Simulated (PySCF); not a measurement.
A mixed set of molecules. Level of theory: TDDFT CAM-B3LYP/def2-SVPD, vertical, gas phase, core orbitals frozen in the response in PySCF 2.14.0, density-fitted response routines. Geometries: GFN2-xTB; one conformer of each isolated species. Triplets are in the Tamm–Dancoff approximation.

Question: Rank by computed HOMO energy, lowest first.
A. `C/C=C/Cl`
B. `C=C=C=O`
C. `N#C[C@@]1(F)C/C1=C/F`
D. `COC(=O)c1ccnnn1`

Answer: C (-9.89 eV), D (-8.75 eV), A (-8.50 eV), B (-8.14 eV).

```
              SMILES  HOMO (eV)  LUMO (eV)  gap (eV)  first f ≥ 0.01 (nm)  S1 (eV)  α (au)    S1 mainly
N#C[C@@]1(F)C/C1=C/F      -9.89      -0.35      9.53                  183     6.28    63.0  H-1→L (91%)
     COC(=O)c1ccnnn1      -8.75      -1.61      7.14                  213     3.35    83.0    H→L (94%)
            C/C=C/Cl      -8.50       1.15      9.65                  183     6.64    52.7  H→L+1 (67%)
             C=C=C=O      -8.14      -1.78      6.36                  216     1.86    42.0   H→L (100%)
```

H and L stand for HOMO and LUMO.

Timing: 4 timed runs behind this (TDDFT CAM-B3LYP/def2-SVPD; inputs of 6 to 15 atoms) took 4.1 to 67 s of wall time each, on one thread (processor not recorded).
